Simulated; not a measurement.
Db, 105 electrons, occupied as [Rn] 5f14 6d3 7s2.

Method: scalar-relativistic Kohn-Sham, r2SCAN, spin-polarised, spherical densities, finite nucleus; open shells are filled with parallel spins first (spin-orbit coupling, left out, can overturn this in heavy ions); meta-GGA in the generalised Kohn-Sham scheme; Fermi nuclear charge, rms radius 5.96 fm (estimated from 0.836 A^(1/3) + 0.57 fm); hard spherical wall at 10 bohr; computed with a radial shooting solver on a logarithmic mesh with Libxc functionals.

Energy parts (eV):
part                       energy
total                 -1073575.25
kinetic                1351367.74
electron-nucleus      -2799122.71
Hartree                 390596.00
exchange-correlation    -16416.27

Orbitals (lengths in bohr, moments of r in powers of bohr; r(max) is where P^2 peaks):
orbital,occ.,eigenvalue (eV),<r^4>,r(max)
1s down,1,-161794.8,9.320e-08,0.006211
1s up,1,-161794.8,9.321e-08,0.006211
2s up,1,-31973.30,0.00001185,0.03878
2s down,1,-31973.23,0.00001185,0.03878
2p up,3,-25055.43,0.00001277,0.03475
2p down,3,-25055.37,0.00001277,0.03475
3s down,1,-8421.787,0.0004174,0.1111
3s up,1,-8421.783,0.0004174,0.1111
3p down,3,-6551.157,0.0005657,0.1175
3p up,3,-6551.154,0.0005657,0.1175
3d up,5,-5250.996,0.0004489,0.09694
3d down,5,-5250.965,0.0004489,0.09694
4s up,1,-2318.513,0.007924,0.2463
4s down,1,-2318.474,0.007924,0.2463
4p up,3,-1709.903,0.01199,0.2700
4p down,3,-1709.877,0.01199,0.2700
4d up,5,-1211.984,0.01467,0.2725
4d down,5,-1211.945,0.01467,0.2725
4f up,7,-725.8516,0.01417,0.2319
4f down,7,-725.8145,0.01417,0.2319
5s up,1,-556.4818,0.1243,0.4975
5s down,1,-556.3569,0.1244,0.4975
5p up,3,-359.6977,0.2163,0.5610
5p down,3,-359.6088,0.2165,0.5610
5d up,5,-184.4370,0.3987,0.6208
5d down,5,-184.3780,0.3980,0.6209
6s up,1,-85.3025,2.810,1.026
6s down,1,-84.7739,2.716,1.024
6p up,3,-38.3064,7.962,1.254
6p down,3,-36.8658,7.500,1.245
5f up,7,-23.7844,1.871,0.7205
5f down,7,-23.4937,1.751,0.7201
7s up,1,-7.1491,170.5,2.617
7s down,1,-5.4760,234.1,2.743
6d up,3,-3.5849,103.7,1.827
6d down,0,-1.4734,145.0,1.813
7p up,0,-1.0026,717.7,3.854
7p down,0,-0.1911,698.0,3.966
7d up,0,3.4170,2049,6.564
6f up,0,5.0158,2132,6.660
7d down,0,5.3990,1587,6.018
6f down,0,7.3687,1598,5.824

The highest occupied level is 6d up at -3.585 eV. The electron density at the nucleus is 2.136e+07 e/bohr^3 (large components only). Spin moment in Bohr magnetons: 3. The spin density at the nucleus is 50.4 e/bohr^3 (1s 0.7, 2s -4.7, 3s 2.7, 4s 4.4, 5s 1.4, 6s -92.5, 7s 138.4). The density falls to 0.001 e/bohr^3 at r = 4.89 bohr. Summed over all electrons, <r^2> = 85.88 bohr^2, which gives a Langevin (diamagnetic) susceptibility term of -68 x 10^-6 cm^3/mol. The pressure on the wall is 0.0129 GPa.

Timing: the run behind this took 0.37 s (wall time) on one thread (processor not recorded).
